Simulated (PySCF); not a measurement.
Spinor energies of Es⁸³⁺ (einsteinium, charge +83)

Start: [Ne] 3s2 3p4; 3p1/2 filled at m_j = -1/2, +1/2; 3p3/2 filled at m_j = +1/2, +3/2. Calculated with PySCF 2.14 in an uncontracted even-tempered set (17 s from 36 bohr⁻², ratio 2.4; 15 p from 46 bohr⁻², ratio 2.4; 4 d from 160 bohr⁻², ratio 2.6; 4 f from 230 bohr⁻², ratio 2.6): generalised Hartree-Fock with the X2C-1e Hamiltonian and a Gaussian nucleus; one run each with spin-orbit coupling (SO) switched off, then screened by Boettger's factors.

```tsv
spinor shell	electrons	ε, spin-free (eV)	ε, screened SO (eV)	weight of nominal j (screened SO)	rms radius, screened SO (bohr)
1s1/2	2	-147403.8	-147261.7	1.000	0.0136
2s1/2	2	-34747.6	-34697.8	1.000	0.0546
2p1/2	2	-29637.2	-33865.3	1.000	0.0453
3s1/2	2	-13787.5	-13770.9	1.000	0.133
3p1/2	2	-12340.0	-13458.4	1.000	0.125
3p3/2	2	-12340.0	-11942.4	1.000	0.142
```

(1) Where does 2p3/2 lie, and what is the 2p spin-orbit splitting (screened SO)?

```tsv
quantity	spin-free	screened SO
E (hartree)	-24427.83611	-24592.54646
M_J	2	2
⟨J²⟩	6.000	6.000
⟨L²⟩	2.000	3.453
⟨S²⟩	2.000	1.490
```

Each row is a mean over spinors that exchange with the open shell spreads, by up to 54.681 eV (3s1/2).

Breit and QED terms are absent; they matter most for the inner s and p1/2 levels.

Densities and radii are taken from the X2C orbitals without a picture-change correction, which distorts them close to the nucleus.

Without spin-orbit coupling the j labels of p, d and f shells carry no meaning; the spin-free column gives the mean over the occupied spinors of each nl shell.

## Answers

(1) At -28207.9 eV, 5657.4 eV above 2p1/2.

Time and hardware: of two timed runs behind this, the shorter needed 6.9 s of wall time and the longer 13 s, on one thread of AMD EPYC 7R43. The hosts were shared, so the times are rough. Work shared with other runs, such as the integrals, isn't counted.
